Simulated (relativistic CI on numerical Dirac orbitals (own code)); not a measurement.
Computed by Dirac-Coulomb-Breit CI, orbitals from a KLI potential per configuration, model QED (radiative potential, 1s self-energy scaled to tabulated hydrogen-like ionisation energies), unscaled Slater integrals (own radial code, finite nucleus).

The strongest absorption lines from the ground level of an ion, among the configurations computed and to levels below about 6830 eV (vacuum wavelength in nm, gf): 0.22025 (0.31), 0.22136 (1.2), 0.22172 (0.3), 0.39404 (1.5), 0.39715 (1.3), 0.39810 (1.9), 1.2956 (1), 1.3055 (0.52).

(1) Which ion is it?
A. Ds⁹³⁺
B. Ds⁹¹⁺
C. Og¹⁰¹⁺
D. Ds⁹⁵⁺

Answers

(1) A. Ds⁹³⁺ has 17 electrons and the ground level 3s2 3p5 2P°_3/2; the strongest line goes to 3s2 3p4 3d 2D_5/2. The pattern of lines fixes the number of electrons, and along that sequence the line energies rise steadily with the charge (about as its square where n changes within one kind of shell, about linearly where n is kept but much faster in heavy ions where fine structure, which grows about as Z⁴, sets the gap, and irregularly where shells cross), which fixes Z. Configurations outside the model, such as inner-shell arrays, can give stronger lines. At this charge energies of transitions that change n are usually good to better than 1 %, and those within a shell (Δn = 0) to a few per cent.

LS names give the leading component of a level, which can be under half, so a name can repeat, a term be missing and a line seem to break the LS rules.

Run time: the calculation behind this took 1.4 s of wall time on one thread of Arm Neoverse V2. The host was shared with other jobs, which can slow a run.
